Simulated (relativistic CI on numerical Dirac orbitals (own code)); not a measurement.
**Calculated levels, Rf XCIV**

Computed by Dirac-Coulomb-Breit CI, KLI orbitals optimised for each configuration, model QED (radiative potential, 1s self-energy scaled to tabulated hydrogen-like ionisation energies), unscaled Slater integrals (own radial code, finite nucleus).

Configuration list (outside the closed core [Ne]): 3s, 3p, 3d, 4s, 4p, 4d, 4f, 5s, 5p, 5d, 5f, 5g, 6s, 6p, 6d, 7s, 7p. Levels of other configurations are missing.

The lowest level is 3s ²S1/2, with 100 % of that term; Hund's rules for 3s give ²S with J = 1/2, in agreement.

| No. | Configuration | Term | J | E (10³ cm⁻¹) | % | jj configuration (%) |
| --- | --- | --- | --- | --- | --- | --- |
| 1 | 3s | ²S | 1/2 | 0 | 100 | 3s (100) |
| 2 | 3p | ²P° | 1/2 | 2261 | 100 | 3p1/2 (100) |
| 3 | 3p | ²P° | 3/2 | 18713 | 100 | 3p3/2 (100) |
| 4 | 3d | ²D | 3/2 | 21007 | 100 | 3d3/2 (100) |
| 5 | 3d | ²D | 5/2 | 24242 | 100 | 3d5/2 (100) |
| 6 | 4s | ²S | 1/2 | 62415 | 100 | 4s (100) |
| 7 | 4p | ²P° | 1/2 | 63328 | 100 | 4p1/2 (100) |
| 8 | 4p | ²P° | 3/2 | 70045 | 100 | 4p3/2 (100) |
| 9 | 4d | ²D | 3/2 | 70911 | 100 | 4d3/2 (100) |
| 10 | 4d | ²D | 5/2 | 72310 | 100 | 4d5/2 (100) |
| 11 | 4f | ²F° | 5/2 | 72716 | 100 | 4f5/2 (100) |
| 12 | 4f | ²F° | 7/2 | 73335 | 100 | 4f7/2 (100) |
| 13 | 5s | ²S | 1/2 | 89770 | 100 | 5s (100) |
| 14 | 5p | ²P° | 1/2 | 90220 | 100 | 5p1/2 (100) |
| 15 | 5p | ²P° | 3/2 | 93578 | 100 | 5p3/2 (100) |
| 16 | 5d | ²D | 3/2 | 94001 | 100 | 5d3/2 (100) |
| 17 | 5d | ²D | 5/2 | 94721 | 100 | 5d5/2 (100) |
| 18 | 5f | ²F° | 5/2 | 94925 | 100 | 5f5/2 (100) |
| 19 | 5f | ²F° | 7/2 | 95244 | 100 | 5f7/2 (100) |
| 20 | 5g | ²G | 7/2 | 95270 | 100 | 5g7/2 (100) |
| 21 | 5g | ²G | 9/2 | 95457 | 100 | 5g9/2 (100) |
| 22 | 6s | ²S | 1/2 | 104088 | 100 | 6s (100) |
| 23 | 6p | ²P° | 1/2 | 104341 | 100 | 6p1/2 (100) |
| 24 | 6p | ²P° | 3/2 | 106250 | 100 | 6p3/2 (100) |
| 25 | 6d | ²D | 3/2 | 106488 | 100 | 6d3/2 (100) |
| 26 | 6d | ²D | 5/2 | 106905 | 100 | 6d5/2 (100) |
| 27 | 7s | ²S | 1/2 | 112493 | 100 | 7s (100) |
| 28 | 7p | ²P° | 1/2 | 112649 | 100 | 7p1/2 (100) |
| 29 | 7p | ²P° | 3/2 | 113835 | 100 | 7p3/2 (100) |

Energies count from the lowest computed level; ° marks odd parity. Filled j subshells are mostly left out of the jj labels.

The mean weight of the leading LS term, summed over parents, in these 29 levels is 100 %, and that of the leading jj configuration (from the same eigenvectors) 100 %.

At this charge energies of transitions that change n are usually good to better than 1 %, and those within a shell (Δn = 0) to a few per cent.

Time and hardware: the run behind this took 0.85 s of wall time on one thread (processor not recorded).
